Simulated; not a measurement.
Consider the formal exchange of groups at the Si–Si bond: `F[Si](Cl)(Cl)[SiH2]Cl` + `COC(N)F` → `CO[Si](F)(Cl)Cl` + `NC(F)[SiH2]Cl`.

Gas-phase electronic energies from the program, PBE0-D4/def2-TZVP geometries. CCSD(T)/CBS is the MP2 limit (def2-TZVPP, def2-QZVPP) plus CCSD(T) − MP2 in def2-TZVPP, frozen cores. DFT in def2-TZVPP. One conformer a species, not always the lowest.

| level | ΔE (kJ/mol) |
| --- | --- |
| ωB97X-V | -116.0 |
| r2SCAN | -115.7 |
| CCSD(T)/def2-TZVPP | -121.1 |
| CCSD/CBS(def2) | -126.4 |

**Question.** What does CCSD(T)/CBS give? (An estimate is asked.)

**Answer.** The program gave: -124.2 kJ/mol. The listed levels differ from it by 8.2, 8.5, 3.1, -2.2 kJ/mol.

Largest T1 diagnostic among the species: 0.011.

From PBE to PBE0 (25 % exact exchange), in def2-TZVPP and without D4, ΔE moves by −5.8 kJ/mol.

CCSD(T)/CBS has its own doubt, a few kJ/mol and more with outer-core shells, so smaller differences from it don't rank the levels.

Wall-clock times of runs on species here (8 to 11 atoms): PBE0-D4/def2-TZVPP single point (4 runs), 2.1 to 5.5 s each; CCSD(T)/def2-TZVPP single point (4 runs), 55 s to 3.8 min each. They ran on 4 threads of Arm Neoverse V1 (where recorded). Some hosts were shared, so the times are rough. The program was a development build.
